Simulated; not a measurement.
**Abstraction of H: GaH(OH)2 + C3H5O2 → Ga(OH)2 + C3H6O2**

Gas-phase species: GaH(OH)2, singlet; C3H5O2 `[CH2]OC(C)=O`, doublet; Ga(OH)2, doublet; C3H6O2 (methyl acetate) `COC(C)=O`, singlet. A radical takes H: the energy is the difference in strength between the Ga–H bond broken and the C–H bond made.

Shapes, held fixed at every level: PBE0-D4/def2-TZVP. Flexible molecules stand in one conformer, not always the lowest. Programs: an electronic-structure code. The zero-point and thermal change to 298 K, harmonic and unscaled (PBE0-D4/def2-TZVP), is +17.5 kJ/mol.

Task: Estimate ΔH(298 K) of this reaction.

Result: The highest level, CCSD(T)/def2-TZVPP, gives ΔH(298 K) = -70.5 kJ/mol; the levels span -81.3 to -54.9. The column of differences is taken from that level and isn't an error. No measured value is set beside it here. Open shells run unrestricted. Relativity is left out for Ga. Outer-core shells of Ga are correlated, in sets that cover them unevenly.

```tsv
level	kind	ΔH(298 K) (kJ/mol)	less CCSD(T)/def2-TZVPP
MP2/def2-SVP	perturbation theory	-78.4	-7.9
MP2/def2-TZVPP	perturbation theory	-81.3	-10.8
HF/def2-SVP	Hartree–Fock	-54.9	+15.6
BHLYP-D4/def2-TZVPP	global hybrid	-66.0	+4.5
r2SCAN0-D4/def2-TZVPP	global hybrid	-63.4	+7.1
B2PLYP/def2-TZVPP	double hybrid	-72.9	-2.4
CCSD(T)/def2-SVP	coupled cluster or CI	-70.2	+0.3
CCSD(T)/def2-TZVPP	coupled cluster or CI	-70.5	0.0
```

Time and hardware: 24 timed runs behind this (inputs of 5 to 11 atoms) took 1.1 s to 12 min of wall time each (median 5.3 s), on 2 to 4 threads of AMD EPYC 7B13 or Arm Neoverse V1 (where recorded). For example: BHLYP-D4/def2-TZVPP single point (4 runs), 1.1 to 3.7 s each; CCSD(T)/def2-TZVPP single point (4 runs), 15 s to 12 min each. This isn't a like-for-like benchmark. Some hosts were shared, so the times are rough. The program was a development build.
